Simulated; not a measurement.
AgCClO⁻, that is Ag(CO)Cl with one electron more. Charge -1, multiplicity 2. Geometry PBE-D4/def2-TZVP, that of the neutral singlet; atoms count from 1.

```tsv
atom	x (Å)	y (Å)	z (Å)
Ag1	-0.1185	-0.4128	-0.5526
C2	0.2113	0.7358	0.9958
O3	0.4040	1.4067	1.8963
Cl4	-0.4968	-1.7297	-2.3396
```

In the def2 sets Ag takes a core potential; there is no spin–orbit coupling. The highest occupied level of the charge -1 doublet lies above zero (up to 1.38 eV). By energy differences its removal costs 0.64 eV (vertical, to the charge 0 singlet, at PBE0-D4/def2-TZVPD); a positive level beside a positive removal energy at the same level points to self-interaction error.

Estimate the Mulliken populations from the PBE0/def2-TZVPD orbitals of the program.


```json
{"atom": "Ag1", "charge (e)": "-0.32", "spin (α − β)": "0.22", "d electrons": "9.69"}
{"atom": "C2", "charge (e)": "0.19", "spin (α − β)": "0.58", "d electrons": "–"}
{"atom": "O3", "charge (e)": "-0.35", "spin (α − β)": "0.22", "d electrons": "–"}
{"atom": "Cl4", "charge (e)": "-0.52", "spin (α − β)": "-0.02", "d electrons": "–"}
```
Mulliken values and Mayer orders depend strongly on the basis. With diffuse functions, as here, like atoms can get unlike values, and bond orders can come out too low or too high.

Where does the spin sit?

Summed by element: Ag 0.22, C 0.58, O 0.22, Cl -0.02, of 1 unpaired in all. Largest on single atoms: C2 0.58, Ag1 0.22, O3 0.22.

And the Mayer bond orders between bonded heavy atoms (over 0.3)?

Ag1–C2 0.88 (1.96 Å); Ag1–Cl4 0.81 (2.25 Å); C2–O3 2.13 (1.14 Å).
